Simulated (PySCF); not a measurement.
Members of one series of related molecules.

All values: CAM-B3LYP/def2-SVPD (PySCF) at GFN2-xTB geometries, gas phase, one conformer each. Core orbitals are frozen in the response; Δα² is half the sum of the squared differences of the principal polarisabilities.

Question: Rank by HOMO–LUMO gap, highest first.
A. `C1(C(O)=O)CC1`
B. `FC(F)(F)C1CC1`
C. `C1C(OC)C1`
D. `CNC1CC1`
E. `C1C(N=C)C1`
F. `C1C(CC#N)C1`

Answer: B (12.10 eV), F (11.35 eV), A (10.87 eV), C (10.18 eV), E (9.65 eV), D (9.49 eV).

Question: Rank by polarisability anisotropy Δα, lowest first.
A. `FC(F)(F)C1CC1`
B. `[CH2:1]=[N:2][CH:3]1[CH2:4][CH2:5]1` with C1–N2–C3–C4 -146°
C. `[cH:1]1[cH:2][s:3][c:4]([CH:5]2[CH2:6][CH2:7]2)[cH:8]1` with S3–C4–C5–C6 -37°
D. `[O:1]=[C:2]([OH:3])[CH:4]1[CH2:5][CH2:6]1` with O1–C2–O3–H 0°, O1–C2–C4–C5 33° (cyclopropanecarboxylic acid)
E. `[CH3:1][O:2][CH:3]1[CH2:4][CH2:5]1` with C1–O2–C3–C4 153° (cyclopropyl methyl ether)
F. `[CH3:1][S:2][CH:3]1[CH2:4][CH2:5]1` with C1–S2–C3–C4 -148°

Answer: A (1.06 Å³), E (1.80 Å³), D (2.29 Å³), F (3.07 Å³), B (4.12 Å³), C (6.65 Å³).

Question: Rank by mean static polarisability, lowest first.
A. `C1CC1OCC`
B. `COC1CC1`
C. `FC(F)=C(F)C1CC1`
D. `FC(C1CC1)(F)F`
E. `C1(SC)CC1`
F. `C1(CC1)N=C`

Answer: D (7.12 Å³), B (7.70 Å³), F (8.34 Å³), C (9.06 Å³), A (9.40 Å³), E (10.02 Å³).

All values together:

```csv
SMILES,formula,μ (D),HOMO (eV),LUMO (eV),α (Å³),Δα (Å³),electrons,α per electron (Å³)
NCC1CC1,C4H9N,1.19,-8.32,1.52,8.26,1.69,40,0.206
CNC1CC1,C4H9N,0.99,-7.92,1.57,8.32,1.81,40,0.208
NC(=O)C1CC1,C4H7NO,3.79,-8.94,1.23,8.48,2.57,46,0.184
O=C(O)C1CC1,C4H6O2,1.77,-9.71,1.16,7.83,2.29,46,0.170
N#CCC1CC1,C5H7N,4.17,-10.20,1.15,8.81,3.20,44,0.200
COC1CC1,C4H8O,1.31,-8.67,1.51,7.70,1.80,40,0.192
FC(F)=C(F)C1CC1,C5H5F3,2.37,-8.37,1.14,9.06,4.41,62,0.146
C=NC1CC1,C4H7N,1.38,-8.73,0.92,8.34,4.12,38,0.219
FC(F)(F)C1CC1,C4H5F3,2.79,-10.75,1.35,7.12,1.06,56,0.127
CCOC1CC1,C5H10O,1.33,-8.44,1.51,9.40,2.24,48,0.196
CSC1CC1,C4H8S,1.71,-7.64,1.27,10.02,3.07,48,0.209
c1csc(C2CC2)c1,C7H8S,0.79,-7.52,0.74,14.02,6.65,66,0.212
```

Conformers: `[NH2:1][CH2:2][CH:3]1[CH2:4][CH2:5]1` with H–N1–C2–C3 -179° and -60°, N1–C2–C3–C4 90°; `[CH3:1][NH:2][CH:3]1[CH2:4][CH2:5]1` with C1–N2–C3–C4 -90°; `[NH2:1][C:2](=[O:3])[CH:4]1[CH2:5][CH2:6]1` with H–N1–C2–O3 0° and 179°, N1–C2–C4–C5 145°; `[O:1]=[C:2]([OH:3])[CH:4]1[CH2:5][CH2:6]1` with O1–C2–O3–H 0°, O1–C2–C4–C5 33°; `[N:1]#[C:2][CH2:3][CH:4]1[CH2:5][CH2:6]1` with C2–C3–C4–C5 85°; `[CH3:1][O:2][CH:3]1[CH2:4][CH2:5]1` with C1–O2–C3–C4 153°; `[F:1][C:2]([F:3])=[C:4]([F:5])[CH:6]1[CH2:7][CH2:8]1` with C2–C4–C6–C7 146°; `[CH2:1]=[N:2][CH:3]1[CH2:4][CH2:5]1` with C1–N2–C3–C4 -146°; `[CH3:1][CH2:2][O:3][CH:4]1[CH2:5][CH2:6]1` with C1–C2–O3–C4 -70°, C2–O3–C4–C5 166°; `[CH3:1][S:2][CH:3]1[CH2:4][CH2:5]1` with C1–S2–C3–C4 -148°; `[cH:1]1[cH:2][s:3][c:4]([CH:5]2[CH2:6][CH2:7]2)[cH:8]1` with S3–C4–C5–C6 -37°.

Question: How closely does the mean polarisability follow the number of electrons in this set?

Answer: The correlation coefficient is 0.61; α per electron runs from 0.127 to 0.219 Å³.

Time and hardware: 11 timed runs behind this (TDDFT CAM-B3LYP/def2-SVPD; inputs of 12 to 16 atoms) took 17 to 66 s of wall time each (median 23 s), on one thread (processor not recorded).
